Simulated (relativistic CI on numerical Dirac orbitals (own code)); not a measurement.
# Electric-dipole lines of Og LXXIV

Computed by Dirac-Coulomb-Breit CI, KLI orbitals optimised for each configuration, model QED (radiative potential, 1s self-energy scaled to tabulated hydrogen-like ionisation energies up to Z = 110 and extrapolated), unscaled Slater integrals (own radial code, finite nucleus).

CI space (outside the closed core [Ar] 3d10): 4s²4p⁶4d⁹, 4s²4p⁶4d⁸4f, 4s²4p⁵4d¹⁰, 4s²4p⁵4d⁹4f, 4s4p⁶4d¹⁰, 4s²4p⁶4d⁸5s, 4s²4p⁶4d⁷4f5s, 4s4p⁶4d⁹4f, 4s²4p⁶4d⁸5p, 4s²4p⁶4d⁸5d, 4s²4p⁵4d⁹5s, 4s²4p⁶4d⁷5s², 4s²4p⁶4d⁶4f5s², 4s²4p⁵4d⁷4f5s², 4s4p⁶4d⁷4f5s². Double excitations out of closed p, d and f shells are left out; levels of such configurations are missing from the list, as are those of other unlisted configurations, and high levels can miss mixing partners.

```csv
λ vac (Å),Lower,Upper,A (s⁻¹),gf,Branching (%)
7.2955,4s²4p⁶4d⁹ ²D5/2 [1],4s²4p⁶4d⁸5p ⁴D°3/2 [184],3.03e+13,9.66e-01,99.7
7.2976,4s²4p⁶4d⁹ ²D5/2 [1],4s²4p⁶4d⁸5p ²F°7/2 [183],3.11e+13,1.99e+00,99.8
7.3170,4s²4p⁶4d⁹ ²D5/2 [1],4s²4p⁶4d⁸5p ²D°5/2 [181],2.18e+13,1.05e+00,99.7
18.180,4s²4p⁵4d¹⁰ ²P°3/2 [29],4s²4p⁵4d⁹4f ²D5/2 [142],1.17e+13,3.46e+00,50.1
18.360,4s²4p⁶4d⁹ ²D5/2 [1],4s²4p⁶4d⁸4f ²P°3/2 [58],2.05e+13,4.14e+00,100.0
18.673,4s²4p⁶4d⁹ ²D5/2 [1],4s²4p⁶4d⁸4f ²D°5/2 [49],1.41e+13,4.42e+00,100.0
18.695,4s²4p⁶4d⁹ ²D5/2 [1],4s²4p⁶4d⁸4f ²F°7/2 [47],1.49e+13,6.26e+00,100.0
18.785,4s²4p⁶4d⁹ ²D3/2 [2],4s²4p⁶4d⁸4f ²F°5/2 [78],1.44e+13,4.58e+00,100.0
18.977,4s²4p⁶4d⁹ ²D3/2 [2],4s²4p⁶4d⁸4f ²D°3/2 [77],1.17e+13,2.53e+00,100.0
20.406,4s²4p⁶4d⁸4f ²F°5/2 [3],4s²4p⁵4d⁹4f ⁴D3/2 [97],4.06e+12,1.01e+00,43.2
20.474,4s²4p⁶4d⁸4f ⁴P°3/2 [4],4s²4p⁵4d⁹4f ⁴P1/2 [99],8.65e+12,1.09e+00,88.5
20.528,4s²4p⁶4d⁸4f ²H°11/2 [20],4s²4p⁵4d⁹4f ²G9/2 [120],4.48e+12,2.83e+00,52.1
20.532,4s²4p⁶4d⁸4f ⁴I°15/2 [15],4s²4p⁵4d⁹4f ⁴H13/2 [116],7.92e+12,7.00e+00,80.0
20.550,4s²4p⁶4d⁸4f ²I°13/2 [6],4s²4p⁵4d⁹4f ²H11/2 [100],8.20e+12,6.23e+00,82.9
20.577,4s²4p⁶4d⁸4f ⁴F°7/2 [5],4s²4p⁵4d⁹4f ⁴F5/2 [96],4.66e+12,1.78e+00,50.2
20.590,4s²4p⁶4d⁸4f ⁴H°13/2 [18],4s²4p⁵4d⁹4f ⁴G11/2 [118],6.01e+12,4.58e+00,64.6
20.637,4s²4p⁶4d⁸4f ⁴H°11/2 [9],4s²4p⁵4d⁹4f ⁴G9/2 [101],7.17e+12,4.58e+00,74.2
20.638,4s²4p⁶4d⁸4f ²H°9/2 [12],4s²4p⁵4d⁹4f ²G7/2 [103],4.41e+12,2.26e+00,55.4
20.665,4s²4p⁶4d⁸4f ⁴G°11/2 [24],4s²4p⁵4d⁹4f ²G9/2 [123],4.61e+12,2.95e+00,55.9
20.710,4s²4p⁶4d⁸4f ⁴G°9/2 [7],4s²4p⁵4d⁹4f ²G7/2 [98],6.30e+12,3.24e+00,70.3
21.072,4s²4p⁶4d⁸4f ²K°13/2 [37],4s²4p⁵4d⁹4f ²I11/2 [133],5.02e+12,4.01e+00,75.5
21.494,4s²4p⁶4d⁸4f ⁴G°9/2 [7],4s²4p⁵4d⁹4f ⁴G9/2 [89],1.97e+12,1.36e+00,67.8
21.607,4s²4p⁶4d⁸4f ²H°9/2 [12],4s²4p⁵4d⁹4f ²H9/2 [95],2.87e+12,2.01e+00,63.6
21.775,4s²4p⁶4d⁸4f ²I°13/2 [6],4s²4p⁵4d⁹4f ²I13/2 [87],1.84e+12,1.84e+00,85.4
21.923,4s²4p⁶4d⁸4f ⁴I°15/2 [15],4s²4p⁵4d⁹4f ⁴I15/2 [105],1.78e+12,2.06e+00,83.9
23.860,4s²4p⁶4d⁹ ²D3/2 [2],4s²4p⁶4d⁸4f ²D°3/2 [72],3.82e+12,1.30e+00,100.0
23.888,4s²4p⁶4d⁹ ²D3/2 [2],4s²4p⁶4d⁸4f ²P°1/2 [71],4.73e+12,8.09e-01,100.0
24.216,4s²4p⁶4d⁹ ²D3/2 [2],4s²4p⁶4d⁸4f ²F°5/2 [70],2.87e+12,1.51e+00,98.2
24.245,4s²4p⁶4d⁹ ²D5/2 [1],4s²4p⁶4d⁸4f ²F°7/2 [28],2.68e+12,1.89e+00,100.0
24.286,4s²4p⁶4d⁹ ²D5/2 [1],4s²4p⁶4d⁸4f ²D°5/2 [27],2.61e+12,1.38e+00,100.0
```

Terms are leading LS components. Brackets give the number of a level in order of energy, since labels repeat. The list gives strong lines, with weight on those to low levels, without lines whose two gauges differ by over a factor of 2.5, among the lowest 200 of 2742 levels, so that lines to higher ones, which can be the strongest, are missing. Levels whose partners in the same complex of configurations lie outside the list can be far off, and so can their lines. Rates are taken at the computed energies, electric ones in the length gauge.

At this charge energies of transitions that change n are usually good to better than 1 %, and those within a shell (Δn = 0) to a few per cent.

LS names give the leading component of a level, which can be under half, so a name can repeat, a term be missing and a line seem to break the LS rules.

Run time: the calculation behind this took 2.8 s on one thread of Intel Xeon Platinum 8259CL (Skylake/Cascade Lake). The host was shared with other jobs.
